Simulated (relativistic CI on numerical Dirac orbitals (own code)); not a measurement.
Calculated levels, Lv⁴³⁺

These numbers are calculated, not measured: Dirac-Coulomb-Breit CI, orbitals from a KLI potential per configuration, QED by a radiative potential, unscaled Slater integrals (own radial code, finite nucleus).

Configurations in the expansion (outside the closed core [Kr] 4d10 4f14): 5s²5p⁶5d⁵, 5s²5p⁶5d⁴5f, 5s²5p⁵5d⁶, 5s²5p⁶5d³5f6s, 5s²5p⁶5d⁴6p, 5s²5p⁶5d³6s6p, 5s²5p⁶5d³6s², 5s²5p⁶5d²5f6s², 5s²5p⁶5d²6s²6p, 5p⁶5d⁷, 5p⁵5d⁸. Double excitations out of closed p, d and f shells are left out; levels of such configurations are missing from the list, as are those of other unlisted configurations, and high levels can miss mixing partners.

The lowest level is 5s²5p⁶5d⁵ ²D5/2, with 28 % of that term; Hund's rules for 5s²5p⁶5d⁵ give ⁶S with J = 5/2, of which the calculation keeps J, while another term leads.

| No. | Configuration | Term | J | E (cm⁻¹) | % | Lifetime (s) | jj configuration (%) |
| --- | --- | --- | --- | --- | --- | --- | --- |
| 1 | 5s²5p⁶5d⁵ | ²D | 5/2 | 0 | 28 |  | 5d5/2 (99) |
| 2 | 5s²5p⁶5d⁵ | ⁶S | 5/2 | 352869 | 30 | 7.76e-07 | 5d3/2^3 5d5/2^2 (99) |
| 3 | 5s²5p⁶5d⁵ | ⁴G | 7/2 | 387682 | 29 | 1.72e-06 | 5d3/2^3 5d5/2^2 (100) |
| 4 | 5s²5p⁶5d⁵ | ⁴D | 3/2 | 392303 | 37 | 8.47e-07 | 5d3/2^3 5d5/2^2 (100) |
| 5 | 5s²5p⁶5d⁵ | ²H | 11/2 | 395354 | 47 |  | 5d3/2^3 5d5/2^2 (100) |
| 6 | 5s²5p⁶5d⁵ | ²G | 9/2 | 410289 | 37 | 3.63e-04 | 5d3/2^3 5d5/2^2 (99) |
| 7 | 5s²5p⁶5d⁵ | ²D | 5/2 | 421689 | 40 | 4.09e-05 | 5d3/2^3 5d5/2^2 (99) |
| 8 | 5s²5p⁶5d⁵ | ²F | 7/2 | 433462 | 40 | 4.48e-05 | 5d3/2^3 5d5/2^2 (100) |
| 9 | 5s²5p⁶5d⁵ | ²S | 1/2 | 435045 | 36 | 1.03e-04 | 5d3/2^3 5d5/2^2 (98) |
| 10 | 5s²5p⁶5d⁵ | ²D | 3/2 | 488054 | 67 | 1.30e-05 | 5d3/2^3 5d5/2^2 (98) |
| 11 | 5s²5p⁶5d⁵ | ⁶S | 5/2 | 735866 | 39 | 4.15e-07 | 5d3/2^2 5d5/2^3 (98) |
| 12 | 5s²5p⁶5d⁵ | ⁴D | 7/2 | 764758 | 52 | 7.05e-07 | 5d3/2^2 5d5/2^3 (100) |
| 13 | 5s²5p⁶5d⁵ | ⁴G | 11/2 | 769199 | 51 | 1.06e-06 | 5d3/2^2 5d5/2^3 (100) |
| 14 | 5s²5p⁶5d⁵ | ⁴G | 9/2 | 773767 | 65 | 1.05e-06 | 5d3/2^2 5d5/2^3 (99) |
| 15 | 5s²5p⁶5d⁵ | ⁴D | 1/2 | 784994 | 79 | 5.66e-07 | 5d3/2^2 5d5/2^3 (99) |
| 16 | 5s²5p⁶5d⁵ | ²I | 13/2 | 787828 | 100 | 5.31e-06 | 5d3/2^2 5d5/2^3 (100) |
| 17 | 5s²5p⁶5d⁵ | ⁴P | 3/2 | 790554 | 54 | 4.48e-07 | 5d3/2^2 5d5/2^3 (99) |
| 18 | 5s²5p⁶5d⁵ | ²F | 5/2 | 793951 | 42 | 7.73e-07 | 5d3/2^2 5d5/2^3 (99) |
| 19 | 5s²5p⁶5d⁵ | ²H | 9/2 | 811935 | 53 | 7.13e-07 | 5d3/2^2 5d5/2^3 (100) |
| 20 | 5s²5p⁶5d⁵ | ²G | 7/2 | 819297 | 61 | 2.18e-06 | 5d3/2^2 5d5/2^3 (100) |
| 21 | 5s²5p⁶5d⁵ | ⁴F | 5/2 | 821680 | 66 | 6.43e-07 | 5d3/2^2 5d5/2^3 (100) |
| 22 | 5s²5p⁶5d⁵ | ²D | 3/2 | 823718 | 82 | 1.65e-06 | 5d3/2^2 5d5/2^3 (98) |
| 23 | 5s²5p⁶5d⁵ | ⁴P | 1/2 | 841626 | 51 | 9.28e-07 | 5d3/2^2 5d5/2^3 (96) |
| 24 | 5s²5p⁶5d⁵ | ²G | 7/2 | 844464 | 49 | 1.34e-06 | 5d3/2^2 5d5/2^3 (99) |
| 25 | 5s²5p⁶5d⁵ | ²G | 9/2 | 870289 | 82 | 2.44e-06 | 5d3/2^2 5d5/2^3 (100) |
| 26 | 5s²5p⁶5d⁵ | ²P | 3/2 | 911042 | 74 | 2.29e-06 | 5d3/2^2 5d5/2^3 (99) |
| 27 | 5s²5p⁶5d⁵ | ²D | 5/2 | 925559 | 83 | 1.55e-06 | 5d3/2^2 5d5/2^3 (99) |
| 28 | 5s²5p⁶5d⁵ | ⁴P | 5/2 | 1153983 | 33 | 2.92e-07 | 5d3/2 5d5/2^4 (99) |
| 29 | 5s²5p⁶5d⁵ | ²F | 7/2 | 1184018 | 28 | 4.19e-07 | 5d3/2 5d5/2^4 (100) |
| 30 | 5s²5p⁶5d⁵ | ⁴D | 3/2 | 1190324 | 33 | 3.39e-07 | 5d3/2 5d5/2^4 (100) |

Energies count from the lowest computed level; lifetimes are radiative, by E1, M1, E2, M2, E3 decay to levels of this space only; some are left blank where a channel outside the calculation adds to the decay or the decay crosses a small, uncertain gap. Filled j subshells are mostly left out of the jj labels.

The mean weight of the leading LS term, summed over parents, in these 30 levels is 52 %, and that of the leading jj configuration (from the same eigenvectors) 99 %, so jj coupling describes them better and the LS labels are nominal.

At this charge energies of transitions that change n are usually good to better than 1 %, and those within a shell (Δn = 0) to a few per cent.

LS names give the leading component of a level, which can be under half, so a name can repeat, a term be missing and a line seem to break the LS rules.

The run behind this needed 1.1 s on one thread of Arm Neoverse V2. The host was shared, so the time is rough.
